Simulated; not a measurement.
`O/[C]([GaH2])=C/[SiH3]` + `[CH2]1[NH][AlH]1` → `[SiH3][N]1[CH2][AlH]1` + `C=[C](O)[GaH2]` at 600 K and 1 bar (ligand exchange at the Si–C bond).

Gas-phase electronic energies from the program, PBE0-D4/def2-TZVP geometries. CCSD(T)/CBS is the MP2 limit (def2-TZVPP, def2-QZVPP) plus CCSD(T) − MP2 in def2-TZVPP, frozen cores. For Ga outer-core shells are correlated without core-valence functions, which leaves a few kJ/mol of doubt a bond. Scalar relativity is left out up to krypton. Each species was taken in one conformer, which may not be the lowest.

```tsv
species	CCSD(T)/CBS energy (Eh)	H − E (kJ/mol)	S (J/(mol·K))
`O/[C]([GaH2])=C/[SiH3]`	-2368.45673	271.0	490.2
`[CH2]1[NH][AlH]1`	-337.12157	164.8	328.5
`[SiH3][N]1[CH2][AlH]1`	-627.42841	224.6	415.3
`C=[C](O)[GaH2]`	-2078.17681	211.0	403.0
```

H − E and S are ideal-gas, rigid-rotor, harmonic terms from PBE0-D4/def2-TZVP, for one conformer and one mirror image of each species. 1 Eh = 2625.50 kJ/mol, R = 8.31446 J/(mol·K).

Question: By hand: ΔE, ΔH, ΔS and ΔG.

Answer: ΔE = (-627.42841) + (-2078.17681) − (-2368.45673) − (-337.12157) = -0.02692 Eh = -70.7 kJ/mol. Δ(H − E) = 224.6 + 211.0 − 271.0 − 164.8 = -0.2, so ΔH = -70.9 kJ/mol. ΔS = 415.3 + 403.0 − 490.2 − 328.5 = -0.4 J/(mol·K). ΔG = -70.9 − 600 × (-0.4)/1000 = -70.7 kJ/mol.

Question: By hand: the equilibrium constant, and the temperature at which ΔG would vanish if ΔH and ΔS stayed fixed.

Answer: log₁₀ K = −ΔG/(RT ln 10) = 6.2. ΔG = 0 at ΔH/ΔS = 177250 K, far beyond where these terms or the molecules hold.

The number of gas molecules stays the same, so ΔS is small and ΔH decides. A doubt of 5 kJ/mol in ΔE shifts log₁₀ K by 0.4 here. Other conformers and mirror images would add mixing entropy, several J/(mol·K) or more a flexible species. These are equilibria of isolated gas molecules and say nothing of rates. Largest T1 diagnostic: 0.015 (customary marks: 0.02 for closed shells, 0.045 for open ones).

Wall times of runs on species here (7 to 12 atoms): PBE0-D4/def2-TZVPP single point (4 runs), 1.4 to 4.8 s each; MP2/def2-QZVPP single point (4 runs), 7.5 to 32 s each; PBE0-D4/def2-TZVP relaxation (4 runs), 12 to 52 s each; CCSD(T)/def2-TZVPP single point (4 runs), 11 s to 3.2 min each; PBE0-D4/def2-TZVP vibrational analysis (4 runs), 42 s to 3.4 min each. They ran on 2 to 4 threads of various AMD EPYC, Arm Neoverse and Intel Xeon processors. The hosts were shared, and the program was a development build.
